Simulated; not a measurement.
Reaction (cleavage of the Al–Al bond): `[CH3][Al]([CH3])[AlH][Cl]` + `OBCl` → `[CH3][Al]([CH3])[O]BCl` + `[AlH2][Cl]`

Computed with an electronic-structure code on PBE0-D4/def2-TZVP structures; ΔE is electronic, products minus reactants. CBS: MP2 limit from def2 TZ/QZ plus the TZ coupled-cluster correction, frozen cores. This one scheme is used for every species. One conformer a species, not always the lowest. Close contacts that the SMILES don't draw, and that count in the energies: Cl···Al 2.55 Å in `[CH3][Al]([CH3])[O]BCl`.

`[CH3][Al]([CH3])[AlH][Cl]`:

Cartesian coordinates in Å:
```
C 0.168 0.699 -1.803
Al -0.085 0.025 0.016
C -1.752 0.379 0.982
Al 1.826 -1.344 1.150
Cl 3.602 -1.583 0.011
H 0.013 1.783 -1.837
H 1.156 0.484 -2.214
H -0.579 0.261 -2.476
H -1.560 1.008 1.859
H -2.503 0.885 0.369
H -2.194 -0.546 1.367
H 1.907 -2.051 2.574
```

`OBCl`:

```xyz
5

O     0.191    1.015   -0.244
B    -0.005   -0.150    0.387
Cl   -0.367   -1.624   -0.514
H     0.115    0.957   -1.202
H     0.065   -0.198    1.573
```

`[CH3][Al]([CH3])[O]BCl`:

Cartesian coordinates in Å:
```
C -1.223 -0.069 -1.576
Al 0.050 0.140 -0.123
C 1.980 -0.052 -0.245
O -0.527 1.152 1.251
B -0.911 0.336 2.188
Cl -0.703 -1.464 1.715
H -1.036 -0.984 -2.146
H -1.149 0.766 -2.281
H -2.255 -0.102 -1.218
H 2.456 -0.066 0.739
H 2.261 -0.971 -0.767
H 2.420 0.779 -0.807
H -1.362 0.535 3.270
```

`[AlH2][Cl]`:

Z-matrix (Å, degrees):
```
Al
Cl 1 2.097
H 1 1.575 2 117.5
H 1 1.575 2 117.5 3 -180.0
```

| species | CCSD(T)/CBS(def2) energy (Eh) |
| --- | --- |
| `[CH3][Al]([CH3])[AlH][Cl]` | -1024.20093 |
| `OBCl` | -561.03999 |
| `[CH3][Al]([CH3])[O]BCl` | -882.25758 |
| `[AlH2][Cl]` | -703.04476 |

Problem. Work out ΔE.

Solution. ΔE = (-882.25758) + (-703.04476) − (-1024.20093) − (-561.03999) = -0.06142 Eh = -161.3 kJ/mol.

Largest T1 diagnostic among the species: 0.012.

From PBE to PBE0 (25 % exact exchange), in def2-TZVPP and without D4, ΔE moves by −4.8 kJ/mol. In def2-TZVPP, CCSD(T) changes the Hartree–Fock value by −3.6 kJ/mol (the triples alone add −1.9 kJ/mol) and MP2 changes it by −15.6 kJ/mol. The D4 term adds −8.3 kJ/mol with B3LYP and −4.4 kJ/mol with PBE0; it sums over pairs of atoms, weighted by their polarisabilities, and B3LYP, whose exchange is more repulsive, gets the larger term.

B3LYP here is the variant with VWN-RPA as its local correlation; programs differ in this.

Wall-clock times of runs on species here (4 to 13 atoms): PBE0-D4/def2-TZVPP single point (4 runs), 0.5 to 7.5 s each on 2 to 4 threads, plus one NVIDIA H100 GPU for one of the runs; CCSD(T)/def2-TZVPP single point (4 runs), 0.85 s to 5.3 min each on 2 to 4 threads, plus one NVIDIA H100 GPU for one of the runs; PBE0-D4/def2-TZVP vibrational analysis (2 runs), 2.9 to 42 s each on 2 to 4 threads; PBE0-D4/def2-TZVP relaxation (4 runs), 1.8 s to 2.4 min each on 2 to 4 threads, plus one NVIDIA H100 GPU for one of the runs. They ran on various AMD EPYC and Arm Neoverse processors (where recorded). Some hosts and some GPUs were shared with other jobs. The program was a development build.
